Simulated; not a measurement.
Results of a calculation; reference values are marked as such.
How relativity changes the ionisation of the francium ion Fr2+ ([Hg] 6p5) to Fr3+ ([Hg] 6p4). Spin-unpolarised spherical Kohn-Sham, PBE, point nucleus unless stated (finite: rms radius 5.6951 fm), a radial shooting solver on a logarithmic mesh with Libxc functionals. A level marked "c x" has the speed of light scaled by that factor and shares open shells by 2j + 1; other Dirac levels either fill j = l - 1/2 first or share by 2j + 1.

level,E(Fr2+) (hartree),E(Fr3+) (hartree),IE (eV),HOMO,<r> HOMO (bohr)
non-rel.,-22478.7442,-22477.5930,31.325,6p,2.206
scalar-rel.,-24257.6419,-24256.4749,31.755,6p,2.148
"scalar-rel., finite nucleus",-24247.4422,-24246.2750,31.759,6p,2.148
"Dirac, 2j+1 shares",-24327.7831,-24326.6037,32.094,6p3/2,2.220
"Dirac, low j first",-24327.8449,-24326.7382,30.115,6p3/2,2.224
"Dirac, 2j+1 shares, finite nucleus",-24317.4200,-24316.2404,32.098,6p3/2,2.220
"Dirac, c x 0.85",-25354.1723,-25352.9724,32.653,6p3/2,2.234
"Dirac, c x 2",-22867.0157,-22865.8594,31.465,6p3/2,2.207
"Dirac, c x 100",-22478.8922,-22477.7410,31.325,6p3/2,2.206

NIST Atomic Spectra Database: 34 eV (semi-empirical). The relativistic part of the total energy of Fr2+ is -1839 hartree (Dirac, 2j+1 shares, finite nucleus), 8.2 % of the non-relativistic value. Spin polarisation and multiplet splitting of open shells are left out at every level.

Beside tabulated values, note that relativity, absent from the non-relativistic runs, is large for the heavy elements, and spin-unpolarised runs miss the spin-polarisation part of the exchange energy of open shells, and scalar-relativistic runs lack spin-orbit coupling.

Run times: 18 timed runs behind this took 0.12 to 0.19 s of wall time each (median 0.17 s), on one thread (processor not recorded).
